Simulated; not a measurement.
# What each rung costs, and what it gives

Saddle point of CH7BN2, closed shell (CH₇BN₂ ([CH3][NH][BH][NH2]) → CH₅N ([CH3][NH2]) + BNH₂ ([BH][NH]) (still joined by a long B–N bond); bonds formed: N2–H5; bonds broken: N4–H5; bonds weakened to dative contacts: B1–N2), PBE0-D4/def2-TZVP structure:

B1  (0.432, -1.098, 0.264)
N2  (-0.248, 0.295, 0.482)
C3  (-1.005, 0.889, -0.614)
N4  (1.727, -0.698, 0.344)
H5  (1.007, 0.443, 0.535)
H6  (-0.172, -2.114, 0.083)
H7  (-0.737, 0.394, 1.365)
H8  (-1.933, 0.345, -0.810)
H9  (-1.246, 1.932, -0.400)
H10  (-0.393, 0.857, -1.517)
H11  (2.568, -1.247, 0.268)
(Å)

Barriers are electronic and count from the start structure reached by relaxing down the imaginary mode.

Basis: as named in each row; cores frozen in the correlated methods. B3LYP uses VWN-RPA correlation. Extrapolation: Hartree–Fock as exp(−7.88 √X), correlation as X^−2.97.

Times are rough, for one single point on 4 threads of a shared host (Arm Neoverse V1).

The estimate by CCSD(T) at an estimated basis limit (MP2 extrapolated from triple and quadruple zeta, plus CCSD(T) − MP2 in triple zeta) is 2.531 eV.

| method | basis | time (s) | barrier (eV) | method less estimate |
| --- | --- | --- | --- | --- |
| HF | STO-3G | under 1 | 3.615 | 1.084 |
| PBE-D4 | STO-3G | under 1 | 2.211 | -0.320 |
| SPW92 | def2-SVP | under 1 | 2.074 | -0.457 |
| B3LYP-D4 | 6-31G | under 1 | 2.586 | 0.055 |
| PBE-D4 | def2-SVP | under 1 | 2.191 | -0.340 |
| PBE0-D4 | def2-SVP | under 1 | 2.400 | -0.131 |
| SPW92 | def2-TZVPP | under 1 | 2.184 | -0.347 |
| PBE-D4 | def2-TZVPP | 1 | 2.293 | -0.238 |
| BLYP-D4 | def2-TZVPP | 1 | 2.403 | -0.128 |
| PBE0-D4 | def2-TZVPP | 2 | 2.487 | -0.044 |
| B3LYP-D4 | def2-TZVPP | 2 | 2.556 | 0.025 |
| BHLYP-D4 | def2-TZVPP | 2 | 2.788 | 0.257 |
| CAM-B3LYP-D4 | def2-TZVPP | 2 | 2.611 | 0.080 |
| CCSD(T) | def2-SVP | 2 | 2.442 | -0.089 |
| wB97M-V | def2-SVP | 2 | 2.438 | -0.093 |
| r2SCAN-D4 | def2-TZVPP | 2 | 2.456 | -0.075 |
| r2SCAN0-D4 | def2-TZVPP | 2 | 2.587 | 0.056 |
| PBE-QIDH | def2-TZVPP | 3 | 2.563 | 0.032 |
| B2PLYP | def2-TZVPP | 3 | 2.542 | 0.010 |
| RPA on PBE | def2-TZVPP | 4 | 2.456 | -0.075 |
| wB97X-V | def2-TZVPP | 5 | 2.592 | 0.061 |
| B97M-V | def2-TZVPP | 6 | 2.592 | 0.061 |
| wB97M-V | def2-TZVPP | 6 | 2.548 | 0.017 |
| MP2 | def2-QZVPP | 15 | 2.473 | -0.058 |
| CCSD(T) | def2-TZVPP | 56 | 2.515 | -0.016 |

All methods are single points on the PBE0-D4 structures.

No T1 diagnostic of these runs exceeds 0.015.

Labels in which every atom is bracketed show which atoms are joined, not bond orders.
